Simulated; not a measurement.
Reactions of CH3AlBr2 (`[CH3][Al]([Br])[Br]`).

Gas-phase electronic energies from the program, PBE0-D4/def2-TZVP geometries. CBS: MP2 limit from def2 TZ/QZ plus the TZ coupled-cluster correction, frozen cores. This one scheme is used for every species. Triplets are unrestricted, without spin–orbit coupling. For Br outer-core shells are correlated without core-valence functions, which leaves a few kJ/mol of doubt a bond. Scalar relativity is left out up to krypton. One conformer a species, not always the lowest.

```
                                                      reaction  CCSD/CBS(def2) (kJ/mol)
   `[CH3][Al]([Br])[Br]` → `[Br][AlH][Br]` + `[CH2]` (triplet)                      476
     `[CH3][Al]([Br])[Br]` + HCl → `[CH3][Al]([Cl])[Br]` + HBr                        1
       `[CH3][Al]([Br])[Br]` + H–F → `[F][Al]([Br])[Br]` + CH₄                     -172
         `[CH3][Al]([Br])[Br]` + H₂S → CH₃SH + `[Br][AlH][Br]`                       66
           `[CH3][Al]([Br])[Br]` + H₂ → `[CH3][AlH][Br]` + HBr                      148
     `[CH3][Al]([Br])[Br]` + NH₃ → `[NH2][Al]([Br])[Br]` + CH₄                      -92
            `[CH3][Al]([Br])[Br]` + H₂ → `[Br][AlH][Br]` + CH₄                      -20
     `[CH3][Al]([Br])[Br]` + H₂S → `[CH3][Al]([SH])[Br]` + HBr                       51
    `[CH3][Al]([Br])[Br]` + NH₃ → `[CH3][Al]([NH2])[Br]` + HBr                       71
`[CH3][Al]([Br])[Br]` + `CCOBF` → `CCOB(C)F` + `[Br][AlH][Br]`                       -1
```

(1) Give the CCSD(T)/CBS values in the same order. (Estimate.)

Largest T1 diagnostic: 0.012, for `CCOBF`.

Answers

(1) The program gave: 488, 1, -169, 66, 151, -91, -15, 49, 71, 0 kJ/mol.

Wall times of runs on species here (2 to 14 atoms): PBE0-D4/def2-TZVP relaxation (19 runs), 0.15 s to 2 min each on 2 to 4 threads, plus one NVIDIA H100 GPU for one of the runs; PBE0-D4/def2-TZVP vibrational analysis (18 runs), 0.15 s to 3.4 min each on 2 to 4 threads. They ran on various AMD EPYC and Intel Xeon processors (where recorded). Some hosts and some GPUs were shared, and the program was a development build.
